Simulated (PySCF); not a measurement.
## Dipole moment and polarisability of W(IH)(CO)5

W(IH)(CO)5, C₈H₄N₂O₅W (singlet state).
Cartesian coordinates in Å at the PBE0-D3(BJ)/def2-SVP level; atoms count from 1:
```xyz
20
C8H4N2O5W angstrom
W     -0.0032    0.0001   -1.3935
C     -0.0073    0.0002    0.8387
N     -0.6760   -0.8181    1.6847
C     -0.4421   -0.5240    3.0112
C      0.4160    0.5285    3.0127
N      0.6583    0.8189    1.6869
H     -1.2797   -1.5562    1.3461
H     -0.8916   -1.0766    3.8308
H      0.8632    1.0809    3.8337
H      1.2605    1.5589    1.3499
C      0.0005   -0.0046   -3.4279
O      0.0024   -0.0087   -4.5778
C      2.0559    0.0117   -1.3829
O      3.2036    0.0266   -1.3786
C     -2.0625   -0.0073   -1.3914
O     -3.2102   -0.0161   -1.3916
C     -0.0142    2.0575   -1.3941
O     -0.0152    3.2059   -1.3926
C      0.0039   -2.0574   -1.3858
O      0.0000   -3.2058   -1.3793
```

Level: CAM-B3LYP/def2-SVPD (PySCF), static field, nuclei fixed, core orbitals frozen in the response. The polarisability tensor in these axes (au):

```
x   173.69   8.10  -0.05
y     8.10 177.29  -0.01
z    -0.05  -0.01 197.70
```

Diagonalise the tensor; give its mean and Δα, where Δα² is half the sum of the squared differences of the eigenvalues.

Principal values 167.19, 183.79 and 197.70 au; mean 182.89 au = 27.10 Å³ = 30.15 × 10⁻⁴⁰ C²·m²/J; Δα = 26.46 au (14 % of the mean).

What is the dipole moment, and where does it point?

(-0.02, 0.00, 8.12) D, 8.12 D in size, pointing from the negative to the positive side. Measured along this direction, the outermost atoms are O12 at the negative end and H9 and H8 at the positive end.

Find the Langevin capture rate constant for NH4+ (18.034 u) meeting this molecule (391.963 u), k = 2.342 × 10⁻⁹ cm³/s × √(α in Å³ / reduced mass in u).

The reduced mass is 17.24 u, so k = 2.94 × 10⁻⁹ cm³/s. The formula leaves out the permanent dipole, which adds to the capture rate.

Along which axes do the principal values lie, and how far do the nuclei extend along each?

Largest value along (0.00, 0.00, 1.00), where the nuclei span 8.41 Å; middle along (0.63, 0.78, 0.00), 4.99 Å; least along (0.78, -0.63, 0.00), 4.98 Å. 

Refractivity n − 1 of an ideal gas of it at 400 K and 1 atm, from the electronic α?

N = p/kT = 1.8347 × 10¹⁹ cm⁻³, so n − 1 = 2π × N × 27.10 × 10⁻²⁴ cm³ = 3124 × 10⁻⁶ at long wavelengths.

In a dilute gas of rigid molecules at 273 K, how does the orientational term μ²/3kT compare with the electronic polarisability?

In Gaussian units μ²/3kT = 582.42 Å³ against 27.10 Å³, a ratio of 21.49; the Debye molar polarisation (4π/3)N_A(α + μ²/3kT) is 1537.6 cm³/mol, leaving out the vibrational part.

Isolated species at its PBE0-D3(BJ)/def2-SVP geometry, gas phase. Atoms past krypton carry effective core potentials; spin–orbit coupling is left out.

Timing: the TDDFT CAM-B3LYP/def2-SVPD run behind this (20 atoms in its input) needed 3.1 min of wall time on 2 threads of Intel Xeon 6975P-C, with a peak memory of 3.7 GiB. The host was shared with other jobs.
